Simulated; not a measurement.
Values are calculated unless marked as measured or tabulated.
These are the eigenvalues of the occupied orbitals of an atom or ion with whole-number occupations (Ry). Level of theory: scalar-relativistic Kohn-Sham, PBEsol, spin-polarised, spherical densities, finite nucleus; Fermi nuclear charge, rms radius of each element as measured or else 0.836 A^(1/3) + 0.57 fm (a radial shooting solver on a logarithmic mesh with Libxc functionals).

1s: -7047.128
2s: -1281.082
2p: -1090.814
3s: -315.6488
3p: -261.6395
3d: -208.9137
4s: -77.41836
4p: -59.71913
4d: -39.97252
4f: -18.36429
5s: -17.72906
5p: -12.60659
5d: -6.89008
6s: -5.07121

Which element is it, and in what charge state? The configuration may be excited. Open shells, if any, are filled with parallel spins first.

Answer. Z = 85, astatine, charge +5: At5+ in [Hg]. The list shows which subshells hold electrons but not how many an open one holds; the 1s level, -3523.6 hartree, gives Z - s = 83.9 by -(Z - s)^2/2, which with screening and relativity narrows Z to a few neighbours, and the depths of the outer levels then fix element, charge and occupations together.

Time and hardware: the run behind this needed 0.37 s (wall time) on one thread (processor not recorded).
